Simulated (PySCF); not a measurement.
One change at a time: excitation energies

Method used: TDDFT wB97X-D/def2-SVPD, vertical, gas phase, core orbitals frozen in the response, def2 core potentials past Kr in PySCF 2.14.0, density-fitted response routines. Geometries: PBE0-D3(BJ)/def2-SVP; one conformer of each isolated species. Triplets are in the Tamm–Dancoff approximation. Atoms past krypton carry core potentials; spin–orbit coupling is left out.

Parent: In(NH3)Cl3, `[NH3]->[In]([Cl])([Cl])[Cl]`, with lowest singlet excitation energy 5.77 eV, HOMO–LUMO gap 10.28 eV, HOMO energy -10.67 eV, LUMO energy -0.39 eV, mean static polarisability 87.2 au. Its spectrum: 215 nm (f 0.000); 208 nm (f 0.010 summed over 2 states); 207 nm (f 0.087); 206 nm (f 0.090); 201 nm (f 0.076).

Shifts from the parent:

```
             change                            SMILES  Δ S1 (eV)  Δ gap (eV)  Δ HOMO (eV)  Δ LUMO (eV)  Δ α (au)
  donor: NH3 to PH3       [PH3]->[In]([Cl])([Cl])[Cl]      -0.12       -0.15        -0.03        -0.18     +18.3
donor: NH3 to TeMe2    C[Te](C)->[In]([Cl])([Cl])[Cl]      -0.74       -1.13        +0.98        -0.15     +56.4
  donor: NH3 to H2S       [SH2]->[In]([Cl])([Cl])[Cl]      -0.21       -0.22        -0.22        -0.43     +12.2
 donor: NH3 to NMe3  C[N](C)(C)->[In]([Cl])([Cl])[Cl]      +0.04       +0.08        +0.06        +0.14     +32.6
  donor: NH3 to H2O       [OH2]->[In]([Cl])([Cl])[Cl]      -0.19       -0.13        -0.35        -0.49      -4.1
```

Predict the same shifts for this change: donor: NH3 to AsH3 (`[Cl][In]([Cl])([Cl])<-[AsH3]`).

Δ lowest singlet excitation energy -0.17 eV, Δ HOMO–LUMO gap -0.31 eV, Δ HOMO energy +0.02 eV, Δ LUMO energy -0.29 eV, Δ mean static polarisability +23.9 au. Spectrum: 5.60 eV (f 0.000); 5.77 eV (f 0.173); 5.78 eV (f 0.020 summed over 2 states); 5.82 eV (f 0.058); 5.85 eV (f 0.063). S1 falls most with donor: NH3 to TeMe2 (-0.74 eV), and it rises most with donor: NH3 to NMe3 (+0.04 eV). S1 is simply the lowest singlet of each species and needn't be the same kind of state throughout. Over these 6 changes the shifts of S1 and of the HOMO–LUMO gap correlate with r = 0.98.

Time and hardware: 7 timed runs behind this (TDDFT wB97X-D/def2-SVPD; inputs of 7 to 17 atoms) took 16 s to 9 min of wall time each (median 2.1 min), on one thread of Arm Neoverse V1 (where recorded). Some hosts were shared with other jobs, which can slow a run.
